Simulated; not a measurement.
Reaction (ligand exchange at the Si–N bond): `CC(S)N[SiH3]` + `[OH][Zn][O][SiH3]` → `[SiH3][O][Zn][O][SiH3]` + `CC(N)S`

Calculated with an electronic-structure code (gas phase, PBE0-D4/def2-TZVP geometries, no zero-point term in ΔE). CCSD(T)/CBS adds triple-zeta CCSD(T) − MP2 to the extrapolated MP2 energy (def2 sets, frozen cores). Scalar relativity is left out up to krypton. Each species was taken in one conformer, which may not be the lowest.

```tsv
level	ΔE (kJ/mol)
MP2/def2-TZVPP	-50.4
HF/CBS(def2)	-76.9
```

Problem. What does CCSD(T)/CBS give? (Estimate.)

Solution. The program gave: -52.0 kJ/mol. The listed levels differ from it by 1.6, -24.9 kJ/mol.

Largest T1 diagnostic among the species: 0.016.

From PBE to PBE0 (25 % exact exchange), in def2-TZVPP and without D4, ΔE moves by −7.5 kJ/mol. In def2-TZVPP, CCSD(T) changes the Hartree–Fock value by +22.5 kJ/mol (the triples alone add +3.6 kJ/mol) and MP2 changes it by +25.3 kJ/mol. The D4 term adds +6.4 kJ/mol with B3LYP and +3.7 kJ/mol with PBE0; it sums over pairs of atoms, weighted by their polarisabilities, and B3LYP, whose exchange is more repulsive, gets the larger term.

B3LYP here is the variant with VWN-RPA as its local correlation; programs differ in this.

CCSD(T)/CBS has its own doubt, a few kJ/mol, so smaller differences from it don't rank the levels.

Wall-clock times of runs on species here (8 to 14 atoms): PBE0-D4/def2-TZVPP single point (4 runs), 2 to 4.8 s each on 2 to 4 threads, plus one NVIDIA H100 GPU for one of the runs; CCSD(T)/def2-TZVPP single point (2 runs), 7.8 to 9 min each on 2 to 4 threads. They ran on various AMD EPYC and Arm Neoverse processors. The hosts and some GPUs were shared, so the times are rough. The program was a development build.
